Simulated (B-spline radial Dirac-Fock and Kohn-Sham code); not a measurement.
# Levels of muonic ²³²Th

Nucleus: ²³²Th, Gaussian distribution, rms radius 5.7848 fm (measured, Angeli and Marinova 2013).

The computed values come from a radial B-spline solver: the Dirac equation of a negative muon with reduced mass in the field of a spherical finite nucleus, with the Uehling potential to all orders; nuclear polarisation, deformation, hyperfine structure, self-energy, higher-order vacuum polarisation, relativistic recoil and electron screening are left out. For strongly deformed nuclei the low levels mix with nuclear rotations, which this model lacks.

```
level  binding (keV)  point nucleus, no QED (keV)  vacuum polarisation (keV)  ⟨r⟩ (fm)
1s1/2          12100                        25970                     77.097       7.8
2s1/2           4257                         6705                     23.800      22.4
2p1/2           5698                         6705                     38.450      14.3
2p3/2           5467                         5856                     35.324      15.1
3s1/2           2104                         2880                      9.456      45.8
3p1/2           2551                         2880                     13.155      35.2
3p3/2           2490                         2627                     12.460      36.1
3d3/2           2629                         2627                     13.476      28.3
3d5/2           2569                         2562                     12.540      29.3
4d3/2           1473                         1474                      5.871      57.2
4d5/2           1449                         1446                      5.527      58.4
4f5/2           1451                         1446                      4.929      49.7
4f7/2           1438                         1433                      4.764      50.5
```

Question: By how much does the finite nuclear size lower the 1s binding energy?

Answer: By 13940 keV, 53.69 % of the point-nucleus value (point value plus vacuum polarisation less the binding energy). The 1s orbit has ⟨r⟩ = 7.8 fm.
